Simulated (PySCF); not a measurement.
Isomers of C2H7NSi and their computed core-level spectra.

Computed, not measured: delta-SCF UKS SCAN, pcX-2 on the ionised atom, pcseg-1 elsewhere, spin-free X2C (PySCF). Geometries: PBE0-D3(BJ)/def2-SVP; isolated species, one conformer each.

Line lists (1s up to Mg, 2p3/2 beyond; areas count atoms within a level, one atom standing for each set equivalent by bonding):
1. C 1s: 291.21 (area 1), 291.49 (area 1) eV; N 1s: 404.84 eV; Si 2p3/2: 106.74 eV
2. C 1s: 290.25 (area 1), 292.05 (area 1) eV; N 1s: 404.40 eV; Si 2p3/2: 106.75 eV
3. C 1s: 290.05 (area 1), 290.51 (area 1) eV; N 1s: 404.58 eV; Si 2p3/2: 106.66 eV

Structures:
A. `C/N=C/[SiH3]`
B. `C=C[SiH2]N`
C. `N([SiH2]C)=C`

Question: Which list belongs to which compound?

Answer: 
- 1 = A: another candidate has the same counts of sites, so positions decide. C 1s: 291.21 C=N carbon, 291.49 N-methyl carbon; N 1s: 404.84 C=N nitrogen; Si 2p3/2: 106.74 SiH3 silicon.
- 2 = C: another candidate has the same counts of sites, so positions decide. C 1s: 290.25 Si-methyl carbon, 292.05 C=N carbon; N 1s: 404.40 C=N nitrogen; Si 2p3/2: 106.75 SiH2 silicon.
- 3 = B: another candidate has the same counts of sites, so positions decide. C 1s: 290.05 alkene CH carbon, 290.51 terminal =CH2 carbon; N 1s: 404.58 silicon-bound nitrogen; Si 2p3/2: 106.66 SiH2 silicon.

2p3/2 and 2p1/2 are the ΔSCF energy of one spin-free 2p hole plus the eigenvalues of a spin–orbit and ligand-field matrix of the shell.

Timing: 3 timed runs behind this (inputs of 11 atoms) took 23 to 26 s of wall time each, on one thread of Arm Neoverse V1 (where recorded). Some hosts were shared with other jobs.
